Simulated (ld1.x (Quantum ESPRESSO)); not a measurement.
**Configuration tests for At (TM)**

ld1.x (Quantum ESPRESSO) 7.5 input, shortened:

```
&input
   title='At', zed=85., rel=1, dft='PBE', iswitch=3,
   config='[Xe] 4f14 5d10 6s2 6p5'
 /
 &inputp
   pseudotype=2, tm=.true., lloc=2,
   nlcc=.true., rcore=1.10
 /
3
6S  1  0   2.00   0.00  1.60  1.60  0.0
6P  2  1   5.00   0.00  2.00  2.00  0.0
5D  3  2  10.00   0.00  1.80  1.80  0.0
 &test
   configts(1)='5d10 6s2 6p5'
 /
```

Energies are relative to the spin-unpolarised reference configuration 5d10 6s2 6p5; without spin polarisation the order of configurations can differ from experiment. Not all tests gave a result: 1 of 7 tests not solved or not reliable. Left out of the table: 5d9 6s2 6p5 (solver errors, printed error -2182 eV).

```json
{"valence configuration": "5d10 6s2 6p4", "charge": "+1", "ΔE all-electron (eV)": "10.484", "error AE − PS (meV)": "-7.6"}
{"valence configuration": "5d10 6s2 6p3", "charge": "+2", "ΔE all-electron (eV)": "29.187", "error AE − PS (meV)": "-24"}
{"valence configuration": "5d10 6s2 6p2", "charge": "+3", "ΔE all-electron (eV)": "56.813", "error AE − PS (meV)": "-47"}
{"valence configuration": "5d10 6s1 6p6", "charge": "0", "ΔE all-electron (eV)": "12.865", "error AE − PS (meV)": "-14"}
{"valence configuration": "5d10 6s2 6p4.5", "charge": "+0.5", "ΔE all-electron (eV)": "4.267", "error AE − PS (meV)": "-2.7"}
{"valence configuration": "5d10 6s2 6p5.3", "charge": "-0.3", "ΔE all-electron (eV)": "-1.676", "error AE − PS (meV)": "+0.6"}
```

Levels in the configuration 5d10 6s1 6p6:

```tsv
level	all-electron (eV)	pseudo (eV)
5d	-41.167	-41.272
6s	-20.314	-20.341
6p	-7.289	-7.293
```

Note: ghost states, extra bound levels that the all-electron valence spectrum of the same l lacks: s at -119.2 eV, p at -33.4 eV. A true bound ghost makes a file unfit for plane-wave use.

Cost: the run behind this needed 1.6 s of wall time on one thread (processor not recorded).
